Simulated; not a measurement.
The numbers below are computed, except where a source is named.
The astatine ion At34+, 51 electrons, occupied as [Kr] 4d10 4f5. Code: a radial shooting solver on a logarithmic mesh with Libxc functionals. Model: non-relativistic Kohn-Sham, TPSS, spin-polarised, spherical densities, point nucleus; open shells are filled with parallel spins first (spin-orbit coupling, left out, can overturn this in heavy ions); meta-GGA in the generalised Kohn-Sham scheme; relativity is left out, which matters for an element this heavy.

Normalised radial functions P(r) = r R(r), r in bohr:

r	4d up
0.001133	0.0000
0.001475	0.0001
0.001905	0.0001
0.002461	0.0003
0.003205	0.0006
0.00414	0.0012
0.00539	0.0026
0.006963	0.0053
0.009067	0.0111
0.01171	0.0222
0.01525	0.0444
0.0197	0.0846
0.02545	0.1556
0.03314	0.2780
0.0428	0.4592
0.05574	0.7092
0.072	0.9697
0.09375	1.1409
0.1211	1.0368
0.1577	0.4913
0.2037	-0.4228
0.2631	-1.3724
0.3426	-1.8606
0.4426	-1.6125
0.5763	-0.9203
0.7444	-0.3386
0.9694	-0.0678
1.252	-0.0070
1.63	-0.0003
2.106	0.0000

4d up: eigenvalue -1621.7 eV, 1 radial node at r = 0.183 bohr, <r> = 0.375 bohr, 90 % of the charge inside 0.548 bohr.

The run behind this took 0.18 s (wall time) on one thread (processor not recorded).
